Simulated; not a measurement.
Task: The americium ion Am2+, [Rn] 5f7. All-electron calculation, non-relativistic Kohn-Sham, PBE, spin-polarised, spherical densities, point nucleus. Program: a radial shooting solver on a logarithmic mesh with Libxc functionals. Every spin shell is full or empty, so the densities are truly spherical. Functionals are evaluated on that one density, not self-consistently. Rank these orbital-free kinetic functionals by their error against the exact value of the orbitals, and give that value: Thomas-Fermi, von Weizsacker, TF + vW, TF + vW/9, TF + vW/5, APBEK, revAPBEK, Perdew 92, Pearson, LKT, DePristo-Kress, Ernzerhof.

Result: Exact: 27694.4 hartree. From best to worst, with 100 (|E| - |E exact|)/|E exact| (equal figures are ties): APBEK +0.06, revAPBEK +0.19, DePristo-Kress -0.19, Ernzerhof -0.45, Perdew 92 -0.63, TF + vW/9 -0.64, Pearson -0.77, TF + vW/5 +2.33, Thomas-Fermi -4.35, LKT +14.93, TF + vW +29.06, von Weizsacker -66.59.

Cost: the calculation behind this needed 0.29 s of wall time on one thread (processor not recorded).
